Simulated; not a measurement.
Values are calculated unless marked as measured or tabulated.
Es V, 95 electrons, occupied as [Rn] 5f9 (the NIST ground configuration). Level of theory: Dirac Kohn-Sham, PBE, spin-unpolarised, spherical densities, finite nucleus; open shells are shared between the two j in proportion to 2j + 1; Fermi nuclear charge, rms radius 5.85 fm (estimated from 0.836 A^(1/3) + 0.57 fm) (a radial shooting solver on a logarithmic mesh with Libxc functionals).

Normalised radial functions P(r) = r R(r) (large component), r in bohr:

r,5d5/2,6s1/2,6p1/2
0.00188,0.0001,0.1220,0.0308
0.002919,0.0005,0.1426,0.0463
0.004532,0.0016,0.1502,0.0702
0.007037,0.0053,0.1277,0.1058
0.01084,0.0164,0.0562,0.1514
0.01683,0.0486,-0.0716,0.1941
0.02613,0.1299,-0.2004,0.1878
0.04057,0.2929,-0.1830,0.0618
0.0625,0.4956,0.0817,-0.1727
0.09704,0.4880,0.3099,-0.2601
0.1507,-0.0844,-0.0533,0.1091
0.234,-0.7493,-0.4184,0.3683
0.3604,-0.2014,0.2771,-0.2417
0.5595,1.1110,0.4673,-0.4657
0.8688,1.1650,-0.7372,0.5671
1.349,0.3946,-1.0011,1.0034
2.078,0.0462,-0.3500,0.4666
3.226,0.0012,-0.0329,0.0677
5.01,0.0000,-0.0005,0.0020

5d5/2: eigenvalue -173.13 eV, 2 radial nodes at r = 0.144, 0.385 bohr, <r> = 0.767 bohr, 90 % of the charge inside 1.11 bohr. 6s1/2: eigenvalue -101.96 eV, 5 radial nodes at r = 0.0134, 0.0562, 0.145, 0.317, 0.675 bohr, <r> = 1.25 bohr, 90 % of the charge inside 1.77 bohr. 6p1/2: eigenvalue -78.510 eV, 4 radial nodes at r = 0.0460, 0.137, 0.316, 0.701 bohr, <r> = 1.37 bohr, 90 % of the charge inside 1.96 bohr.

Timing: the run behind this took 0.38 s (wall time) on one thread (processor not recorded).
